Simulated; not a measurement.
Fl, 114 electrons, occupied as [Rn] 5f14 6d9 7s2 7p2 6f1 (a chosen configuration; the ground configuration is not known). Method: Dirac Kohn-Sham, PBE, spin-unpolarised, spherical densities, finite nucleus; open shells fill j = l - 1/2 first; Fermi nuclear charge, rms radius 6.1 fm (estimated from 0.836 A^(1/3) + 0.57 fm); computed with a radial shooting solver on a logarithmic mesh with Libxc functionals.

Radial electron density D(r) = 4 pi r^2 rho(r):

r (bohr),D(r) (e/bohr)
0.0009264,77.63
0.001114,92.18
0.001338,108.3
0.001609,125.8
0.001949,144.9
0.002343,163.3
0.002817,180.6
0.003386,195.5
0.00407,206.5
0.004892,212.1
0.005927,211.4
0.007124,204.6
0.008564,193.7
0.01029,182.4
0.01237,175.5
0.01499,178.0
0.01802,191.1
0.02166,210.8
0.02604,227.6
0.0313,231.2
0.03792,217.8
0.04558,199.1
0.05479,193.7
0.06586,210.3
0.07917,233.1
0.09592,231.4
0.1153,198.8
0.1386,168.7
0.1666,171.2
0.2002,186.2
0.2407,169.6
0.2916,119.0
0.3506,83.26
0.4214,77.73
0.5065,77.92
0.6088,65.35
0.7377,46.15
0.8867,32.10
1.066,23.01
1.281,16.51
1.54,11.48
1.866,7.404
2.243,4.407
2.696,2.274
3.241,0.9801
3.895,0.3447
4.72,0.09147
5.673,0.02202
6.819,0.009994
8.197,0.01550
9.853,0.02954
11.84,0.05087
14.35,0.07342
17.25,0.07946
20.73,0.05612
24.92,0.02133
29.96,0.004931
36.3,0.0005808

D(r) has 6 maxima, at r = 0.00530, 0.0298, 0.0864, 0.205, 0.471, 16.6 bohr, and minima at 0.0131, 0.0522, 0.149, 0.402, 6.87 bohr, inside which lie 2.29, 10.47, 30.23, 63.75, 113.01 electrons.

The run behind this needed 0.34 s (wall time) on one thread of Arm Neoverse N1. The host was shared, so the time is rough.
